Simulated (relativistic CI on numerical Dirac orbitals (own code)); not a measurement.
## Energy levels of Es74+

These numbers are calculated, not measured: Dirac-Coulomb-Breit CI, orbitals from a KLI potential per configuration, a model potential for QED, unscaled Slater integrals (own radial code, finite nucleus).

Configuration list (outside the closed core [Ne]): 3s²3p⁶3d⁷, 3s²3p⁵3d⁸, 3s²3p⁴3d⁹, 3s3p⁶3d⁸, 3p⁶3d⁹, 3s3p⁵3d⁹, 3s²3p⁶3d⁶4s, 3s²3p⁶3d⁶4p, 3s²3p⁴3d⁸4s, 3s²3p⁶3d⁶4d, 3s²3p⁵3d⁷4s, 3s²3p⁶3d⁶4f, 3s²3p⁴3d⁸4p, 3s²3p⁴3d⁸4d, 3s²3p⁵3d⁷4p, 3s²3p⁶3d⁵4s², 3s3p⁵3d⁸4s, 3s²3p⁵3d⁷4d, 3s²3p⁶3d⁵4s4p, 3s3p⁵3d⁸4p, 3s²3p⁵3d⁷4f, 3s3p⁶3d⁷4s, 3s²3p⁶3d⁶5s, 3s²3p⁶3d⁵4s4d, 3s3p⁵3d⁸4d, 3s²3p⁵3d⁶4s², 3s²3p⁶3d⁶5p, 3p⁶3d⁸4s, 3s²3p⁶3d⁶5d, 3s3p⁶3d⁷4p, 3s²3p⁶3d⁶5f, 3p⁶3d⁸4p, 3s3p⁶3d⁶4s², 3s²3p⁵3d⁷5s. Levels of other configurations are missing.

The lowest level is 3s²3p⁶3d⁷ ⁴F9/2, with 52 % of that term; Hund's rules for 3s²3p⁶3d⁷ give ⁴F with J = 9/2, in agreement.

| No. | Configuration | Term | J | E (eV) | % | Next component (%) | jj configuration (%) |
| --- | --- | --- | --- | --- | --- | --- | --- |
| 1 | 3s²3p⁶3d⁷ | ⁴F | 9/2 | 0.00 | 52 | 40 ²G | 3d5/2^3 (100) |
| 2 | 3s²3p⁶3d⁷ | ²P | 3/2 | 20.17 | 49 | 30 ²D | 3d5/2^3 (100) |
| 3 | 3s²3p⁶3d⁷ | ²D | 5/2 | 32.35 | 53 | 21 ⁴P | 3d5/2^3 (99) |
| 4 | 3s²3p⁶3d⁷ | ⁴F | 7/2 | 270.27 | 80 | 18 ²G | 3d3/2^3 3d5/2^4 (100) |
| 5 | 3s²3p⁶3d⁷ | ⁴F | 9/2 | 278.04 | 41 | 37 ²H | 3d3/2^3 3d5/2^4 (100) |
| 6 | 3s²3p⁶3d⁷ | ⁴P | 3/2 | 285.93 | 38 | 33 ²D | 3d3/2^3 3d5/2^4 (100) |
| 7 | 3s²3p⁶3d⁷ | ⁴P | 5/2 | 289.47 | 53 | 26 ²D | 3d3/2^3 3d5/2^4 (100) |
| 8 | 3s²3p⁶3d⁷ | ²H | 11/2 | 289.48 | 100 |  | 3d3/2^3 3d5/2^4 (100) |
| 9 | 3s²3p⁶3d⁷ | ²P | 1/2 | 290.27 | 52 | 48 ⁴P | 3d3/2^3 3d5/2^4 (100) |
| 10 | 3s²3p⁶3d⁷ | ²F | 7/2 | 302.70 | 63 | 33 ²G | 3d3/2^3 3d5/2^4 (100) |
| 11 | 3s²3p⁶3d⁷ | ²F | 5/2 | 308.04 | 56 | 32 ²D | 3d3/2^3 3d5/2^4 (100) |
| 12 | 3s²3p⁶3d⁷ | ²D | 3/2 | 337.09 | 89 | 7 ²P | 3d3/2^3 3d5/2^4 (100) |
| 13 | 3s²3p⁶3d⁷ | ⁴F | 5/2 | 549.96 | 70 | 26 ²D | 3d3/2^2 3d5/2^5 (100) |
| 14 | 3s²3p⁶3d⁷ | ⁴P | 3/2 | 557.19 | 37 | 36 ⁴F | 3d3/2^2 3d5/2^5 (100) |
| 15 | 3s²3p⁶3d⁷ | ²H | 9/2 | 561.13 | 55 | 38 ²G | 3d3/2^2 3d5/2^5 (100) |
| 16 | 3s²3p⁶3d⁷ | ²G | 7/2 | 564.99 | 48 | 35 ²F | 3d3/2^2 3d5/2^5 (100) |
| 17 | 3s²3p⁶3d⁷ | ⁴P | 1/2 | 565.07 | 52 | 48 ²P | 3d3/2^2 3d5/2^5 (100) |
| 18 | 3s²3p⁶3d⁷ | ²D | 5/2 | 603.84 | 63 | 24 ²F | 3d3/2^2 3d5/2^5 (100) |
| 19 | 3p⁵3d⁸(3F) | ⁴G° | 11/2 | 780.49 | 85 | 15 ²H° | 3p3/2^3 3d5/2^4 (99) |
| 20 | 3p⁵3d⁸(1D) | ²D° | 5/2 | 798.16 | 55 | 18 ²F° | 3p3/2^3 3d5/2^4 (100) |
| 21 | 3p⁵3d⁸(1D) | ²F° | 7/2 | 800.24 | 52 | 40 ⁴D° | 3p3/2^3 3d5/2^4 (100) |
| 22 | 3p⁵3d⁸(3F) | ⁴F° | 9/2 | 807.65 | 56 | 38 ²G° | 3p3/2^3 3d5/2^4 (100) |
| 23 | 3p⁵3d⁸(1D) | ²P° | 1/2 | 826.79 | 56 | 28 ²S° | 3p3/2^3 3d5/2^4 (100) |
| 24 | 3s²3p⁶3d⁷ | ²D | 3/2 | 839.57 | 48 | 30 ⁴F | 3d3/2 3d5/2^6 (100) |
| 25 | 3p⁵3d⁸(3F) | ²F° | 7/2 | 846.79 | 44 | 40 ⁴D° | 3p3/2^3 3d5/2^4 (99) |
| 26 | 3p⁵3d⁸(1S) | ²P° | 3/2 | 849.26 | 60 | 14 ⁴D° | 3p3/2^3 3d5/2^4 (100) |
| 27 | 3p⁵3d⁸(3F) | ²D° | 5/2 | 850.90 | 58 | 17 ²F° | 3p3/2^3 3d5/2^4 (100) |
| 28 | 3p⁵3d⁸(1S) | ²P° | 3/2 | 864.82 | 45 | 27 ²D° | 3p3/2^3 3d5/2^4 (99) |
| 29 | 3p⁵3d⁸(3F) | ⁴G° | 9/2 | 1061.45 | 63 | 23 ²G° | 3p3/2^3 3d3/2^3 3d5/2^5 (100) |
| 30 | 3p⁵3d⁸(3F) | ⁴F° | 7/2 | 1069.66 | 33 | 29 ⁴D° | 3p3/2^3 3d3/2^3 3d5/2^5 (100) |
| 31 | 3p⁵3d⁸(3P) | ⁴P° | 5/2 | 1087.06 | 46 | 22 ⁴D° | 3p3/2^3 3d3/2^3 3d5/2^5 (100) |
| 32 | 3p⁵3d⁸(3F) | ²D° | 3/2 | 1087.84 | 44 | 39 ⁴D° | 3p3/2^3 3d3/2^3 3d5/2^5 (100) |
| 33 | 3p⁵3d⁸(3F) | ⁴D° | 5/2 | 1088.22 | 49 | 29 ²F° | 3p3/2^3 3d3/2^3 3d5/2^5 (100) |
| 34 | 3p⁵3d⁸(3P) | ²S° | 1/2 | 1089.37 | 37 | 22 ⁴P° | 3p3/2^3 3d3/2^3 3d5/2^5 (100) |
| 35 | 3p⁵3d⁸(1G) | ²H° | 11/2 | 1089.50 | 85 | 15 ⁴G° | 3p3/2^3 3d3/2^3 3d5/2^5 (99) |
| 36 | 3p⁵3d⁸(1G) | ²G° | 7/2 | 1096.75 | 48 | 36 ²F° | 3p3/2^3 3d3/2^3 3d5/2^5 (100) |
| 37 | 3p⁵3d⁸(3P) | ²D° | 5/2 | 1110.70 | 35 | 34 ⁴D° | 3p3/2^3 3d3/2^3 3d5/2^5 (99) |
| 38 | 3p⁵3d⁸(1G) | ²G° | 7/2 | 1115.02 | 37 | 25 ⁴F° | 3p3/2^3 3d3/2^3 3d5/2^5 (99) |
| 39 | 3p⁵3d⁸(3P) | ⁴S° | 3/2 | 1118.53 | 40 | 25 ²P° | 3p3/2^3 3d3/2^3 3d5/2^5 (99) |
| 40 | 3p⁵3d⁸(1G) | ²G° | 9/2 | 1119.49 | 65 | 19 ²H° | 3p3/2^3 3d3/2^3 3d5/2^5 (100) |
| 41 | 3p⁵3d⁸(3P) | ²D° | 3/2 | 1133.48 | 55 | 16 ⁴P° | 3p3/2^3 3d3/2^3 3d5/2^5 (99) |
| 42 | 3p⁵3d⁸(1G) | ²F° | 5/2 | 1138.73 | 74 | 18 ²D° | 3p3/2^3 3d3/2^3 3d5/2^5 (100) |
| 43 | 3p⁵3d⁸(3P) | ²P° | 1/2 | 1141.33 | 66 | 25 ⁴D° | 3p3/2^3 3d3/2^3 3d5/2^5 (99) |
| 44 | 3p⁵3d⁸(3F) | ⁴D° | 3/2 | 1362.27 | 29 | 27 ⁴F° | 3p3/2^3 3d3/2^2 3d5/2^6 (100) |
| 45 | 3p⁵3d⁸(3F) | ²G° | 7/2 | 1373.59 | 37 | 29 ²F° | 3p3/2^3 3d3/2^2 3d5/2^6 (99) |

Energies count from the lowest computed level; ° marks odd parity. Percentages are summed over parent terms; the parents shown are those of the largest component, closed shells are left out there. Filled j subshells are mostly left out of the jj labels.

The mean weight of the leading LS term, summed over parents, in these 45 levels is 55 %, and that of the leading jj configuration (from the same eigenvectors) 100 %, so jj coupling describes them better and the LS labels are nominal.

At this charge energies of transitions that change n are usually good to better than 1 %, and those within a shell (Δn = 0) to a few per cent.

LS names give the leading component of a level, which can be under half, so a name can repeat, a term be missing and a line seem to break the LS rules.

Run time: the calculation behind this took 19 s of wall time on one thread (processor not recorded).
